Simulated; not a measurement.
The numbers below are computed, except where a source is named.
Initial-state core-level shifts of neutral francium when its valence configuration changes from [Rn] 7s1. Code: a radial shooting solver on a logarithmic mesh with Libxc functionals. Model: Dirac Kohn-Sham, PBE, spin-unpolarised, spherical densities, point nucleus; open shells fill j = l - 1/2 first. Shifts are changes of the shell-averaged eigenvalues in eV (positive: less bound).

| valence | 2s | 2p | 3d | 4f |
|---|---|---|---|---|
| 7p1 | -1.217 | -1.217 | -1.219 | -1.219 |
| 6d1 | -0.518 | -0.518 | -0.517 | -0.517 |
| 6d0.5 7s0.5 | -0.278 | -0.278 | -0.277 | -0.277 |
| 5f0.5 7s0.5 | -1.927 | -1.927 | -1.927 | -1.926 |
| 5f1 | -3.549 | -3.549 | -3.549 | -3.547 |

Timing: 6 timed runs behind this took 0.22 to 0.53 s of wall time each (median 0.23 s), on one thread (processor not recorded).
